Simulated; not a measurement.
Es51+, configuration [Kr] 4d10 4f2 (the NIST ground configuration). All-electron calculation, Dirac Kohn-Sham, BLYP, spin-unpolarised, spherical densities, finite nucleus; open shells fill j = l - 1/2 first; Fermi nuclear charge, rms radius 5.85 fm (estimated from 0.836 A^(1/3) + 0.57 fm). Program: a radial shooting solver on a logarithmic mesh with Libxc functionals.

Unscreened Slater integrals over Kohn-Sham orbitals (cm^-1). Large and small components are both included. Empty in this configuration: 4f7/2.

\begin{tabular}{lr}
integral & value \\ \hline
F0(4f5/2,4f5/2) & 748330 \\
F2(4f5/2,4f5/2) & 402090 \\
F4(4f5/2,4f5/2) & 263980 \\
F0(4f5/2,4d5/2) & 699890 \\
F2(4f5/2,4d5/2) & 344400 \\
F4(4f5/2,4d5/2) & 222180 \\
G1(4f5/2,4d5/2) & 333570 \\
G3(4f5/2,4d5/2) & 234700 \\
G5(4f5/2,4d5/2) & 173830 \\
F0(4f5/2,4d3/2) & 711340 \\
F2(4f5/2,4d3/2) & 352670 \\
G1(4f5/2,4d3/2) & 355090 \\
G3(4f5/2,4d3/2) & 247350 \\
F0(4f5/2,4p3/2) & 694130 \\
F2(4f5/2,4p3/2) & 343040 \\
G2(4f5/2,4p3/2) & 254550 \\
G4(4f5/2,4p3/2) & 190300 \\
F0(4f5/2,4f7/2) & 743190 \\
F2(4f5/2,4f7/2) & 400160 \\
F4(4f5/2,4f7/2) & 262910 \\
G2(4f5/2,4f7/2) & 394540 \\
G4(4f5/2,4f7/2) & 259380 \\
G6(4f5/2,4f7/2) & 190430 \\
F0(4d5/2,4d5/2) & 672690 \\
F2(4d5/2,4d5/2) & 341190 \\
F4(4d5/2,4d5/2) & 232240 \\
F0(4d5/2,4d3/2) & 682290 \\
F2(4d5/2,4d3/2) & 344760 \\
G2(4d5/2,4d3/2) & 341150 \\
G4(4d5/2,4d3/2) & 232360 \\
F0(4d5/2,4p3/2) & 667340 \\
F2(4d5/2,4p3/2) & 339120 \\
G1(4d5/2,4p3/2) & 416800 \\
G3(4d5/2,4p3/2) & 268050 \\
F0(4d5/2,4f7/2) & 695800 \\
F2(4d5/2,4f7/2) & 344830 \\
F4(4d5/2,4f7/2) & 223290 \\
G1(4d5/2,4f7/2) & 338680 \\
G3(4d5/2,4f7/2) & 238210 \\
G5(4d5/2,4f7/2) & 176420 \\
F0(4d3/2,4d3/2) & 692530 \\
F2(4d3/2,4d3/2) & 349450 \\
F0(4d3/2,4p3/2) & 676550 \\
F2(4d3/2,4p3/2) & 341610 \\
G1(4d3/2,4p3/2) & 411290 \\
G3(4d3/2,4p3/2) & 265740 \\
F0(4d3/2,4f7/2) & 707000 \\
F2(4d3/2,4f7/2) & 352840 \\
G3(4d3/2,4f7/2) & 247180 \\
G5(4d3/2,4f7/2) & 182250 \\
F0(4p3/2,4p3/2) & 664320 \\
F2(4p3/2,4p3/2) & 342910 \\
F0(4p3/2,4f7/2) & 690240 \\
F2(4p3/2,4f7/2) & 343720 \\
G2(4p3/2,4f7/2) & 258270 \\
G4(4p3/2,4f7/2) & 192880 \\
F0(4f7/2,4f7/2) & 738210 \\
F2(4f7/2,4f7/2) & 398430 \\
F4(4f7/2,4f7/2) & 262010 \\
F6(4f7/2,4f7/2) & 192380 \\
\end{tabular}

Cost: the run behind this took 0.11 s on one thread (processor not recorded).
